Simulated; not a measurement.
A set of 12 reactions (ligand exchange), with CCSD(T)/CBS values in kJ/mol:

```csv
reaction,ΔE
`[BH2][Zn][F]` + `C=C(N)O` → `BOC(=C)N` + `[F][ZnH]`,-138.0
`O=[CH][InH2]` + `C[S][AlH][OH]` → `C[S][AlH][O][InH2]` + `C=O`,-89.5
`[BH2][SnH2][NH2]` + `F[SiH2][SeH]` → `B[Se][SiH2]F` + `[NH2][SnH3]`,-96.3
`C[SiH](F)S` + H₂S → `C[SiH](S)S` + H–F,75.9
`C=C[SiH2][S][AlH2]` + `O[SiH](F)F` → `C=C[SiH2]O[SiH](F)F` + `[AlH2][SH]`,-44.3
`CS[SiH2]O[SiH3]` + `[SiH3]C1=CN1` → `[SiH3]C1=CN1[SiH3]` + `CS[SiH2]O`,78.9
`[SiH3][SiH2]I` + `[CH2]1[NH][AlH]1` → `[SiH3][SiH2][N]1[CH2][AlH]1` + HI,22.5
`C=N[SiH2]S` + `[OH][AlH2]` → `[AlH2][O][SiH2]S` + `C=N`,-82.0
`C=CCOB(O)O` + `CSS` → `CSSB(O)O` + `C=CCO`,53.3
`CS[SiH2][SiH2]S` + CH₃OH → `CO[SiH2]S` + `CS[SiH3]`,-86.8
`[OH][GeH2][SiH](O)O` + `O[Si](F)(F)F` → `O[SiH](O)O[Si](F)(F)F` + `[OH][GeH3]`,-131.6
`B[NH][GaH2]` + HBr → `BBr` + `[NH2][GaH2]`,43.1
```

Program: an electronic-structure code. Geometries: PBE0-D4/def2-TZVP. ΔE: electronic, gas phase. CCSD(T)/CBS adds triple-zeta CCSD(T) − MP2 to the extrapolated MP2 energy (def2 sets, frozen cores). This one scheme is used for every species. DFT in def2-TZVPP. B3LYP here is the variant with VWN-RPA as its local correlation; programs differ in this. Elements past krypton have def2 core potentials. For Br, Ga, Ge, I, In, Se, Sn outer-core shells are correlated without core-valence functions, which leaves a few kJ/mol of doubt a bond. Scalar relativity is left out up to krypton. Each species was taken in one conformer, which may not be the lowest.

(1) Give the mean, mean absolute and largest difference (level minus CCSD(T)/CBS, kJ/mol) for: PBE-D4, PBE0-D4, B3LYP-D4, ωB97M-V, B2PLYP, PBE, B3LYP, HF/def2-TZVPP, MP2/def2-TZVPP, CCSD(T)/def2-TZVPP, SCS-MP2/def2-QZVPP, HF/CBS(def2), MP2/CBS(def2), CCSD/CBS(def2). (Best estimate.)

The largest T1 diagnostic in the set is 0.018, for `[F][ZnH]` (customary mark 0.02).

CCSD(T)/CBS is a level of theory with its own doubt, and the functionals carry their triple-zeta basis error, so these figures describe this set and don't rank the functionals.

Answers

(1) Computed: 
```csv
level,mean,mean absolute,largest
PBE-D4,5.1,12.0,25.4
PBE0-D4,3.9,7.9,18.1
B3LYP-D4,0.2,4.2,9.2
ωB97M-V,1.2,3.3,10.2
B2PLYP,-0.9,4.9,-11.9
PBE,5.9,10.9,26.3
B3LYP,1.3,6.2,16.0
HF/def2-TZVPP,-3.7,16.8,-39.2
MP2/def2-TZVPP,-2.6,4.1,-7.0
CCSD(T)/def2-TZVPP,-1.1,3.4,-10.1
SCS-MP2/def2-QZVPP,-2.5,4.0,-13.5
HF/CBS(def2),-4.3,18.5,-41.7
MP2/CBS(def2),-1.5,4.2,6.9
CCSD/CBS(def2),0.2,3.2,6.1
```

Wall times of runs on species here (2 to 14 atoms): PBE-D4/def2-TZVPP single point (48 runs), 0.2 to 7 s each on 2 to 4 threads, plus one NVIDIA H100 GPU for 3 of the runs; B97M-V/def2-TZVPP single point (38 runs), 0.45 to 32 s each on 2 to 4 threads, plus one NVIDIA H100 GPU for one of the runs; PBE0-D4/def2-TZVP relaxation (48 runs), 0.6 s to 3.6 min each on 2 to 4 threads, plus one NVIDIA H100 GPU for 5 of the runs; PBE0-D4/def2-TZVP vibrational analysis (38 runs), 1.2 s to 4 min each on 2 to 4 threads, plus one NVIDIA H100 GPU for 2 of the runs. They ran on various AMD EPYC, Arm Neoverse and Intel Xeon processors (where recorded). Some hosts and some GPUs were shared, so the times are rough. The program was a development build.
